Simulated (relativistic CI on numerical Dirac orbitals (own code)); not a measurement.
## Calculated levels, Es10+

Method of calculation: Dirac-Coulomb-Breit CI, separate exchange-only KLI orbitals for each configuration, model QED (radiative potential, 1s self-energy scaled to tabulated hydrogen-like ionisation energies), unscaled Slater integrals (own radial code, finite nucleus).

Configurations in the expansion (outside the closed core [Xe] 4f14 5d10 6s2): 5f7 6p2, 5f8 7s. The list is cut by size and lacks configurations that can hold low levels.

```
No.     Configuration  Term     J  E (cm⁻¹)   %  Lifetime (s)
  1  5f7(8S°) 6p2(3P)  10P°   7/2       0.0  31              
  2  5f7(4D°) 6p2(1S)   4D°   7/2   26495.0   9      4.53e-03
  3  5f7(6D°) 6p2(1S)   6D°   5/2   34772.0  18      2.64e-03
  4  5f7(6I°) 6p2(1S)   6I°   7/2   36590.0  25      5.53e-03
  5  5f7(6I°) 6p2(1S)   6I°   9/2   38183.1  19      1.41e-02
  6  5f7(6P°) 6p2(1S)   6P°   3/2   40199.2  27      1.22e-01
  7  5f7(6I°) 6p2(1S)   6I°  17/2   42396.6  30              
  8  5f7(6I°) 6p2(1S)   6I°  11/2   43384.9  22      1.19e-01
  9  5f7(6I°) 6p2(1S)   6I°  13/2   45425.6  20      1.59e+00
 10  5f7(6D°) 6p2(1S)   6D°   9/2   45704.0  14      9.73e-03
 11  5f7(6I°) 6p2(1S)   6I°  15/2   46390.8  24      3.61e-01
 12  5f7(4D°) 6p2(1S)   4D°   7/2   49639.7  13      3.71e-03
 13           5f7 6p2   6G°   5/2   52340.3  14      3.25e-03
 14  5f7(6I°) 6p2(1S)   6I°   7/2   53957.2  12      2.60e-03
 15  5f7(6G°) 6p2(1S)   6G°  11/2   54992.6  16      3.02e-02
 16  5f7(6D°) 6p2(1S)   6D°   1/2   55376.3  43      6.53e-03
 17  5f7(6D°) 6p2(1S)   6D°   5/2   55484.7  16      3.44e-03
 18  5f7(6D°) 6p2(1S)   6D°   3/2   56526.3  18      4.90e-03
 19           5f7 6p2   4F°   9/2   56878.8  11      1.48e-02
 20  5f7(6G°) 6p2(1S)   6G°   3/2   57822.8  25      1.35e-02
 21  5f7(4N°) 6p2(1S)   4N°  17/2   58908.7  22      8.73e-03
 22  5f7(4H°) 6p2(1S)   4H°  13/2   61284.7  14      3.43e-02
 23  5f7(4G°) 6p2(1S)   4G°  11/2   61614.6  15      9.16e-03
 24  5f7(6G°) 6p2(1S)   6G°  13/2   61837.2  16      1.14e-02
 25  5f7(4G°) 6p2(1S)   4G°   9/2   64021.3  10      4.12e-03
 26  5f7(4D°) 6p2(3P)   6F°   1/2   64080.2  40      1.62e-02
 27  5f7(4G°) 6p2(1S)   4G°   7/2   64149.9  13      6.14e-03
 28  5f7(6G°) 6p2(1S)   6G°   7/2   65299.1  12      2.94e-03
 29  5f7(4I°) 6p2(1S)   4I°  15/2   67975.8  17      1.03e-02
 30  5f7(4G°) 6p2(3P)   6H°   5/2   68027.0  19      6.11e-03
 31  5f7(4N°) 6p2(1S)   4N°  19/2   68104.9  18      1.71e-02
 32  5f7(4L°) 6p2(1S)   4L°  13/2   68526.2  19      6.93e-03
 33  5f7(4G°) 6p2(1S)   4G°   9/2   69209.3  12      2.13e-02
 34  5f7(4N°) 6p2(1S)   4N°  23/2   70165.7  29              
 35  5f7(4K°) 6p2(1S)   4K°  11/2   70579.7  20      4.77e-03
 36  5f7(6F°) 6p2(1S)   6F°   5/2   70736.5  15      1.11e-02
 37  5f7(4L°) 6p2(1S)   4L°  15/2   71037.8  19      4.62e-03
 38  5f7(6F°) 6p2(1S)   6F°   3/2   71299.2  23      8.10e-03
 39  5f7(4H°) 6p2(1S)   4H°   7/2   71621.9  21      2.15e-03
 40  5f7(6H°) 6p2(1S)   6H°  11/2   72561.0  13      5.28e-03
 41  5f7(4N°) 6p2(1S)   4N°  21/2   72824.3  22      3.50e-01
 42  5f7(4H°) 6p2(1S)   4H°   9/2   73366.6  15      3.71e-03
 43  5f7(4F°) 6p2(1S)   4F°   5/2   73930.2  12      2.30e-03
 44           5f7 6p2   4P°   3/2   74837.2  14      2.57e-03
 45  5f7(4H°) 6p2(1S)   4H°   9/2   75032.2  11      3.39e-03
 46  5f7(4N°) 6p2(1S)   4N°  17/2   75580.5  15      4.47e-03
 47  5f7(6H°) 6p2(1S)   6H°   7/2   75607.3  17      3.76e-03
 48           5f7 6p2   4H°   7/2   76707.4  11      3.00e-03
 49  5f7(2I°) 6p2(3P)   4K°  11/2   77156.7  12      6.13e-03
 50  5f7(4L°) 6p2(1S)   4L°  15/2   77920.6  13      7.60e-03
 51  5f7(4H°) 6p2(1S)   4H°  11/2   78148.4  14      4.36e-03
 52  5f7(4D°) 6p2(3P)   6F°   3/2   78329.5  20      2.26e-03
 53  5f7(4H°) 6p2(1S)   4H°  13/2   79805.3  16      1.49e-02
 54  5f7(2H°) 6p2(3P)   4I°   9/2   79873.9  17      6.63e-03
 55  5f7(4I°) 6p2(1S)   4I°  15/2   80143.2  19      8.12e-03
 56  5f7(4D°) 6p2(1S)   4D°   1/2   80331.5  41      1.46e-02
 57  5f7(2F°) 6p2(3P)   4G°   5/2   80453.1  16      1.90e-03
 58  5f7(4L°) 6p2(1S)   4L°  19/2   80455.1  24      2.06e-02
 59  5f7(4H°) 6p2(1S)   4H°  11/2   80873.8  13      3.94e-03
 60  5f7(4I°) 6p2(1S)   4I°  13/2   81158.5  19      6.66e-03
 61  5f7(4G°) 6p2(1S)   4G°   7/2   81643.4  16      2.23e-03
 62           5f7 6p2   4H°   9/2   81677.2  14      8.13e-03
 63  5f7(4L°) 6p2(1S)   4L°  17/2   81880.4  16      6.14e-03
 64  5f7(4L°) 6p2(1S)   4L°  13/2   82034.1  16      6.69e-03
 65  5f7(4G°) 6p2(1S)   4G°   5/2   82836.8  30      8.10e-03
 66  5f7(4K°) 6p2(1S)   4K°  11/2   83981.9  15      4.25e-03
 67  5f7(4H°) 6p2(1S)   4H°  13/2   84599.0  15      3.13e-03
 68  5f7(4G°) 6p2(1S)   4G°   7/2   85317.2  17      4.53e-03
 69  5f7(4D°) 6p2(1S)   4D°   3/2   85463.1  19      1.88e-03
 70  5f7(4L°) 6p2(1S)   4L°  19/2   85466.1  16      1.62e-02
```

Energies count from the lowest computed level; ° marks odd parity; lifetimes are radiative, by E1, M1, E2, M2 decay to levels of this space only; some are left blank where a channel outside the calculation adds to the decay or the decay crosses a small, uncertain gap. Percentages are summed over parent terms; the parents shown are those of the largest component, closed shells are left out there.

The mean weight of the leading LS term, summed over parents, in these 70 levels is 19 %, and that of the leading jj configuration (from the same eigenvectors) 55 %, so jj coupling describes them better and the LS labels are nominal.

At this charge energies of transitions that change n are usually good to better than 1 %, and those within a shell (Δn = 0) to a few per cent. Terms inside the open d or f shell come out 10 to 20 % too wide with unscaled integrals. Levels and lines within the n = 5 or 6 shells can be off by up to 10 % or somewhat more, and those that change n by about 2 %, since core polarisation is missing.

LS names give the leading component of a level, which can be under half, so a name can repeat, a term be missing and a line seem to break the LS rules.

Time and hardware: the calculation behind this took 22 s on one thread (processor not recorded).
